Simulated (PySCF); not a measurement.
**Broadened absorption spectrum of WCpBr(CO)3**

Compound: WCpBr(CO)3, C₈H₅BrO₃W (singlet state).
Cartesian coordinates in Å at the PBE0-D3(BJ)/def2-SVP level; atoms count from 1:
```xyz
18
C8H5BrO3W angstrom
W      0.106    0.060   -0.610
C     -0.876    0.575    1.406
C      0.480    0.997    1.539
C      1.297   -0.159    1.474
C      0.472   -1.300    1.289
C     -0.882   -0.850    1.255
H     -1.753    1.218    1.467
H      0.830    2.019    1.680
H      2.385   -0.165    1.493
H      0.815   -2.330    1.211
H     -1.764   -1.484    1.182
Br     2.579    0.073   -1.541
C      0.227    1.792   -1.631
O      0.287    2.808   -2.156
C     -1.714    0.196   -1.413
O     -2.767    0.269   -1.867
C      0.115   -1.414   -1.980
O      0.107   -2.288   -2.720
```

Theory: TDDFT B3LYP/def2-SVPD, vertical, gas phase, core orbitals frozen in the response, def2 core potentials past Kr in PySCF. Spin–orbit coupling is left out.

Broadening: Gaussians 0.5 eV wide at half height, area fixed by f = 4.319×10⁻⁹ ∫ε dν̃. The width is an assumption, not a result. The curve ends short of the highest state used, and states not computed would add to its high-energy end.

λ (nm), ε (L mol⁻¹ cm⁻¹) and a bar:
```
    314.8       1351 ##############################
    321.7       1273 ############################
    328.6       1092 ########################
    335.4        853 ###################
    342.3        607 #############
    349.2        400 #########
    356.0        250 ######
    362.9        149 ###
    369.8         87 ##
    376.6         54 #
    383.5         38 #
    390.4         37 #
    397.2         47 #
    404.1         68 ##
    411.0        100 ##
    417.8        141 ###
    424.7        188 ####
    431.6        237 #####
    438.4        283 ######
    445.3        324 #######
    452.2        354 ########
    459.0        372 ########
    465.9        376 ########
    472.8        368 ########
    479.6        349 ########
    486.5        322 #######
    493.4        289 ######
    500.2        254 ######
    507.1        218 #####
    514.0        184 ####
    520.8        152 ###
    527.7        124 ###
    534.6         99 ##
    541.4         78 ##
    548.3         61 #
    555.2         47 #
    562.0         36 #
    568.9         27 #
    575.8         21 
    582.6         15 
    589.5         11 
    596.4          8 
    603.2          6 
    610.1          4 
    617.0          3 
    623.8          2 
    630.7          2 
    637.6          1 
    644.4          1 
    651.3          1 
    658.2          0 
    665.0          0 
    671.9          0 
    678.8          0 
    685.6          0 
    692.5          0
```

Q: Where are the band maxima, and which computed states make them?

A: 465 nm (2.67 eV), ε about 380, made up of S2 (99%) (ε in L mol⁻¹ cm⁻¹; maxima over ε = 5, shares over 10%). At its high-energy end, 3.94 eV, the curve is still rising (ε about 1400, from S4, S5 and S6). The states used: S1 2.54 eV (f 0.0001); S2 2.67 eV (f 0.0069); S3 3.54 eV (f 0.0008); S4 3.86 eV (f 0.017); S5 3.94 eV (f 0.0039); S6 4.13 eV (f 0.0061); S7 4.20 eV (f 0.0004); S8 4.36 eV (f 0.0021); S9 4.50 eV (f 0.020); S10 4.54 eV (f 0.019).

Q: What would ε be at 2.67 eV, the highest of these maxima, with half the width (0.25 eV)?

A: About 749 L mol⁻¹ cm⁻¹ against 377, a factor of about 1.99; a lone state at its own centre would give exactly 2.

Q: On this curve, what absorbance would a 10⁻⁴ mol/L sample give at 633 nm over a 1 cm path?

A: 633 nm is 1.959 eV, where ε is about 1.5 L mol⁻¹ cm⁻¹, so A = ε c l ≈ 0.00015 (Beer–Lambert, with the gas-phase spectrum and the assumed width).

Q: Coming from long wavelengths, where does ε first pass 100 L mol⁻¹ cm⁻¹?

A: At about 534 nm (2.32 eV), 0.22 eV below S1.

Run time: the TDDFT B3LYP/def2-SVPD run behind this (18 atoms in its input) took 87 s (wall time) on 2 threads of Intel Xeon 6975P-C, with a peak memory of 2.4 GiB. The host was shared, so the time is rough.
